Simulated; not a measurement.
Consider the ligand exchange at the Si–C bond: `NCC[SiH2]N` + `N[SiH](N)O` → `N[SiH2]N[SiH](N)O` + `CCN`.

Program: an electronic-structure code. Geometries: PBE0-D4/def2-TZVP. ΔE: electronic, gas phase. CCSD(T)/CBS adds triple-zeta CCSD(T) − MP2 to the extrapolated MP2 energy (def2 sets, frozen cores). DFT in def2-TZVPP. One conformer a species, not always the lowest.

(1) Is it downhill or uphill in electronic energy at CCSD(T)/CBS, and by how much? (Estimate.)

(2) What do these levels give: ωB97X-V, B2PLYP, MP2/def2-TZVPP, CCSD(T)/def2-TZVPP, HF/def2-QZVPP, HF/CBS(def2)? (Estimate.)

Largest T1 diagnostic among the species: 0.011.

Answers

(1) Computed: Downhill: ΔE = -21.1 kcal/mol.

(2) The calculation gave: ωB97X-V -21.0, B2PLYP -21.5, MP2/def2-TZVPP -21.8, CCSD(T)/def2-TZVPP -21.7, HF/def2-QZVPP -21.1, HF/CBS(def2) -21.1 kcal/mol.

The D4 term adds −1.4 kcal/mol with B3LYP and −0.7 kcal/mol with PBE0; it sums over pairs of atoms, weighted by their polarisabilities, and B3LYP, whose exchange is more repulsive, gets the larger term.

B3LYP here is the variant with VWN-RPA as its local correlation; programs differ in this.

Wall-clock times of runs on species here: PBE0-D4/def2-TZVP vibrational analysis (2 runs), 47 s to 2.7 min each. They ran on 2 threads (processor not recorded). Development build of the program.
